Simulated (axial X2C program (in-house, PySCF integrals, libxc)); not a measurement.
Spin–orbit effects down a group: molecules with H, PBE0

Computed with an in-house relativistic program for diatomic molecules, spin-free (one-electron X2C) or two-component (2c: spin–orbit coupling with atomic mean-field Coulomb and Gaunt terms, which also bring small scalar terms), in Dyall basis sets with cores contracted in-house; open shells are unrestricted.

Basis sets: Al dyall-v3z, B dyall-v3z, Ga dyall-cv3z, H dyall-v3z, In dyall-cv3z, Nh dyall-cv3z.

```
molecule  spin-free state  Re (Å)  ωe (cm⁻¹)  De (eV)  2c state  Re 2c (Å)  ωe 2c (cm⁻¹)  De 2c (eV)
      BH   M_S = 0, Λ = 0   1.241     2325.8     3.49     Ω = 0      1.241        2325.7        3.49
     AlH   M_S = 0, Λ = 0   1.668     1642.5     2.97     Ω = 0      1.668        1642.2        2.97
     GaH   M_S = 0, Λ = 0   1.674     1579.5     2.84     Ω = 0      1.675        1578.8         n/a
     InH   M_S = 0, Λ = 0   1.849     1461.7     2.63     Ω = 0      1.849        1461.9         n/a
     NhH   M_S = 0, Λ = 0   1.999     1277.9     2.36     Ω = 0      1.763        1508.5        1.48
```

(1) Work out the shifts from the spin-free to the two-component result.

Each entry is the lowest single determinant of a limited PBE0 search at one distance. De goes to single-determinant-based atoms at the same level (for ions the charge split of lowest energy) and is withheld (n/a) where an atom does not fit its ground term or J level. Main or longest-lived isotopes. Some light 2c atoms are not at their ground J level, so De misses part of their lowering (0.04 eV or less). The functionals have no current term, which raises determinants with orbital currents.

Answers

(1) 

```tsv
molecule	2c state	ΔRe (Å)	Δωe (cm⁻¹)	ΔDe (eV)
BH	Ω = 0	0.000	-0.1	0.00
AlH	Ω = 0	0.000	-0.3	0.00
GaH	Ω = 0	0.001	-0.7	n/a
InH	Ω = 0	0.000	0.2	n/a
NhH	Ω = 0	-0.236	230.6	-0.88
```

Shifts of one unit in the last digit are rounding.

Cost: 10 timed runs behind this (inputs of 2 atoms) took 0.44 to 5.8 s of wall time each (median 1.7 s), on one thread of Intel Xeon at 2.3 GHz. The hosts were shared, so the times are rough.
